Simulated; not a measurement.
Reactions of C3H9AlS, SMILES `[CH3][Al]([CH3])[CH2]S`.

Isolated molecules relaxed with PBE0-D4/def2-TZVP; ΔE leaves out vibrations. CBS: MP2 limit from def2 TZ/QZ plus the TZ coupled-cluster correction, frozen cores. This one scheme is used for every species. Elements past krypton have def2 core potentials. For As, Se, Sn outer-core shells are correlated without core-valence functions, which leaves a few kJ/mol of doubt a bond. Scalar relativity is left out up to krypton. Each species was taken in one conformer, which may not be the lowest. Close contacts that the SMILES don't draw, and that count in the energies: S···Al 2.52 Å in `[CH3][Al]([CH3])[CH2]S`; S···Al 2.50 Å in `[CH3][AlH][CH2]S`.

Q: Order these by ΔE at CCSD(T)/CBS, lowest first. (Estimate.)
A. `[CH3][Al]([CH3])[CH2]S` + `C[AsH]C` → `C[As](C)C` + `[CH3][AlH][CH2]S`
B. `[CH3][Al]([CH3])[CH2]S` + `O[SiH3]` → `[SiH3]OCS` + `[CH3][AlH][CH3]`
C. `[CH3][Al]([CH3])[CH2]S` + `C[NH][SnH2][OH]` → `C[N](C)[SnH2][OH]` + `[CH3][AlH][CH2]S`
D. `[CH3][Al]([CH3])[CH2]S` + H₂Se → `[CH3][Al]([CH3])[SeH]` + CH₃SH
E. `[CH3][Al]([CH3])[CH2]S` + `OB(O)O` → `[CH3][Al]([CH3])[O]B(O)O` + CH₃SH
F. `[CH3][Al]([CH3])[CH2]S` + `N[SiH](N)N` → `C[Si](N)(N)N` + `[CH3][AlH][CH2]S`
G. `[CH3][Al]([CH3])[CH2]S` + `BN` → `B[NH][Al]([CH3])[CH3]` + CH₃SH
H. `[CH3][Al]([CH3])[CH2]S` + H–F → `[CH3][Al]([CH3])[CH2]F` + H₂S

A: E (-32.2 kcal/mol), D (-28.1 kcal/mol), G (-16.4 kcal/mol), F (-0.8 kcal/mol), A (+4.4 kcal/mol), C (+16.8 kcal/mol), H (+20.0 kcal/mol), B (+26.1 kcal/mol).

Largest T1 diagnostic: 0.013, for `C[NH][SnH2][OH]`.

Wall times of runs on species here (2 to 15 atoms): PBE0-D4/def2-TZVP relaxation (21 runs), 0.6 s to 2.2 min each on 2 to 4 threads, plus one NVIDIA H100 GPU for 2 of the runs; PBE0-D4/def2-TZVP vibrational analysis (16 runs), 1.2 s to 3.8 min each on 2 to 4 threads. They ran on various AMD EPYC, Arm Neoverse and Intel Xeon processors (where recorded). Some hosts and some GPUs were shared, so the times are rough. The program was a development build.
